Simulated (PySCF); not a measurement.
# Working out the ionisation energy of Am⁺

Am⁺ [Rn] 5f7 7s1 (9S) → Am²⁺ [Rn] 5f7 (8S). Computed with PySCF 2.14 in cc-pVDZ-X2C (9s8p6d4f1g, 100 functions), with scalar relativity by spin-free X2C-1e. Frozen: [Xe] 4f14 5d10. Energies in hartree (1 hartree = 27.21139 eV):

| part | Am⁺ (lower) | Am²⁺ (upper) |
| --- | --- | --- |
| UHF | -30384.696137 | -30384.296745 |
| CCSD correlation | -0.443882 | -0.417756 |
| (T) | -0.014283 | -0.011597 |

Q: What does Hartree-Fock give?

A: (-30384.296745) − (-30384.696137) = 0.399392 hartree = 10.868 eV.

Q: What do CCSD and CCSD(T) give?

A: The CCSD correlation energies differ by 0.026126 hartree = 0.711 eV and the triples by 0.002686 hartree = 0.073 eV, so CCSD gives 11.579 eV and CCSD(T) 11.652 eV.

A first-order spin-orbit estimate adds 0.000 eV to CCSD(T) (valence), giving 11.652 eV against 11.7 ± 0.4 eV (semi-empirical (NIST evaluation); NIST Atomic Spectra Database, ionization energies).

A double-zeta basis recovers only part of the correlation energy.

What remains against the reference includes basis incompleteness, the frozen core and higher excitations.
